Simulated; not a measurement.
Initial-state core-level shifts of the nobelium ion No2+ when its valence configuration changes from [Rn] 5f14. All-electron calculation, Dirac Kohn-Sham, PBE, spin-unpolarised, spherical densities, finite nucleus; open shells are shared between the two j in proportion to 2j + 1; Fermi nuclear charge, rms radius 5.9 fm (estimated from 0.836 A^(1/3) + 0.57 fm). Program: a radial shooting solver on a logarithmic mesh with Libxc functionals. Shifts are changes of the shell-averaged eigenvalues in eV (positive: less bound); the change of the density at the nucleus, which sets a Mossbauer isomer shift, is in e/bohr^3, on a base of 1.449e+07.

5f13 7s1: 1s -7.175; 4s -7.804; 4f -7.828; 5s -7.740; density at nucleus +782
5f13.5 7p0.5: 1s -4.362; 4s -4.646; 4f -4.657; 5s -4.624; density at nucleus +129
5f11.5 6d2 7p0.5: 1s -16.384; 4s -17.963; 4f -18.026; 5s -17.666; density at nucleus +650
5f12.5 7s1 7p0.5: 1s -11.878; 4s -12.839; 4f -12.875; 5s -12.717; density at nucleus +976
5f13 7p1: 1s -8.893; 4s -9.486; 4f -9.508; 5s -9.424; density at nucleus +271
5f12 6d2: 1s -11.666; 4s -12.878; 4f -12.928; 5s -12.673; density at nucleus +487
5f13.5 6d0.5: 1s -2.822; 4s -3.096; 4f -3.107; 5s -3.067; density at nucleus +111
5f13.5 7s0.5: 1s -3.494; 4s -3.797; 4f -3.809; 5s -3.774; density at nucleus +369
5f12 6d0.5 7s1 7p0.5: 1s -14.980; 4s -16.277; 4f -16.326; 5s -16.075; density at nucleus +1135

Timing: 10 timed runs behind this took 0.21 to 0.24 s of wall time each (median 0.22 s), on one thread (processor not recorded).
